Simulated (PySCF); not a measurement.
# Spinor energies of U(63+) (uranium, charge +63)

Start: [Ar] 3d10 4s1; 4s1/2 filled at m_j = +1/2. Calculated with PySCF 2.14 in an even-tempered Gaussian basis (15 s from 12 bohr⁻², ratio 2.8; 13 p from 15 bohr⁻², ratio 2.8; 8 d from 27 bohr⁻², ratio 2.8; 4 f from 58 bohr⁻², ratio 3): generalised Hartree-Fock with the X2C-1e Hamiltonian and a Gaussian nucleus; one run each with spin-orbit coupling (SO) switched off, then screened by Boettger's factors.

```tsv
spinor shell	electrons	ε, spin-free (eV)	ε, screened SO (eV)	weight of nominal j (screened SO)	rms radius, screened SO (bohr)
1s1/2	2	-120338.8	-120265.1	1.000	0.0153
2s1/2	2	-25842.5	-25820.4	1.000	0.0617
2p1/2	2	-22195.1	-25035.7	1.000	0.0517
2p3/2	4	-22195.1	-21187.0	1.000	0.0612
3s1/2	2	-9297.3	-9291.2	1.000	0.156
3p1/2	2	-8260.6	-8949.4	1.000	0.147
3p3/2	4	-8260.6	-8009.9	1.000	0.164
3d3/2	4	-7380.8	-7496.0	1.000	0.142
4s1/2	1	-4577.4	-4576.0	1.000	0.316
```

Problem. Where does 3d5/2 lie, and what is the 3d spin-orbit splitting (screened SO)?

Solution. At -7302.7 eV, 193.33 eV above 3d3/2.

| quantity | spin-free | screened SO |
| --- | --- | --- |
| E (hartree) | -24478.10432 | -24558.47620 |
| M_J | 1/2 | 1/2 |
| ⟨J²⟩ | 0.750 | 0.750 |
| ⟨L²⟩ | 0.000 | 0.169 |
| ⟨S²⟩ | 0.750 | 0.919 |

Each row is a mean over spinors that exchange with the open shell spreads.

Breit and QED terms are absent; they matter most for the inner s and p1/2 levels.

Densities and radii are taken from the X2C orbitals without a picture-change correction, which distorts them close to the nucleus.

Without spin-orbit coupling the j labels of p, d and f shells carry no meaning; the spin-free column gives the mean over the occupied spinors of each nl shell.
